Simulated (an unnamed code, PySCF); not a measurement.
Species: C$_{3}$H$_{8}$S, charge 0, singlet. C3H8S (SMILES CCCS).
B3LYP-D3(BJ)/def2-TZVP minimum from the unnamed code:
```
C
H 1 1.0922
H 1 1.0938 2 106.37
C 1 1.5232 2 109.02 3 117.51
H 4 1.0908 1 111.06 2 -179.23
H 4 1.0920 5 107.05 1 120.69
C 1 1.5275 2 110.32 3 -118.99
H 7 1.0912 1 111.08 2 58.58
H 7 1.0925 8 107.75 1 -122.13
H 7 1.0925 8 107.75 9 -115.92
S 4 1.8277 5 109.07 6 112.19
H 11 1.3437 4 96.79 5 62.42
```

Quantity: enthalpy of formation at 298 K (by atomisation, with rigid-rotor harmonic-oscillator terms from PySCF's Hessian at B3LYP-D3(BJ)/def2-TZVP and the atoms' measured values of the G2/97 table; no spin-orbit terms), in kcal/mol. UHF or UKS for unpaired electrons; spin-orbit terms are left out. CBS(X,Y): correlation extrapolated as X^-3, Hartree-Fock from the larger set. A bracket is a step between two methods taken in the basis named. The functionals are non-relativistic, so their misses hold any scalar relativity. Double hybrids freeze cores in their MP2 part. '+ core + X2C': CCSD(T) terms for core correlation (cc-pwCVTZ, 1s frozen past Ne) and scalar relativity (cc-pVTZ-DK). For partners of very few electrons the exact lower level stands in for a higher one.

Measured: -16.2 kcal/mol, -67.8 kJ/mol (CRC Handbook, as tabulated in the package chemicals); atomic spin-orbit terms, which the calculations lack, would raise the computed values.

### Question
How far off this value is PBE/def2-TZVPD (unnamed code), in which direction, and which of these levels come nearer: r2SCAN/def2-TZVPD, PBE0/def2-TZVPD, wB97M-V/def2-TZVPD, B2PLYP/def2-TZVPD, CCSD(T)/CBS(cc-pV(T+d)Z,cc-pV(Q+d)Z) + core + X2C?

### Answer
PBE gives -27.3 kcal/mol, 11.1 kcal/mol below it. Errors of the others: r2SCAN/def2-TZVPD (unnamed code) 0.5; PBE0/def2-TZVPD (unnamed code) -0.6; wB97M-V/def2-TZVPD (unnamed code) -2.3; B2PLYP/def2-TZVPD (unnamed code) 15.6; CCSD(T)/CBS(cc-pV(T+d)Z,cc-pV(Q+d)Z) + core + X2C (unnamed code) -2.5; CCSD(T)/CBS(cc-pV(T+d)Z,cc-pV(Q+d)Z) + [CCSDT(Q) - CCSD(T)]/cc-pV(D+d)Z + core + X2C (unnamed code) -3.0 kcal/mol. Nearer than PBE: r2SCAN/def2-TZVPD, PBE0/def2-TZVPD, wB97M-V/def2-TZVPD, CCSD(T)/CBS(cc-pV(T+d)Z,cc-pV(Q+d)Z) + core + X2C, CCSD(T)/CBS(cc-pV(T+d)Z,cc-pV(Q+d)Z) + [CCSDT(Q) - CCSD(T)]/cc-pV(D+d)Z + core + X2C. The highest level lies far from the tabulated value, which was not checked at its source: another state or conformer, missing terms or a fault of the table are possible.
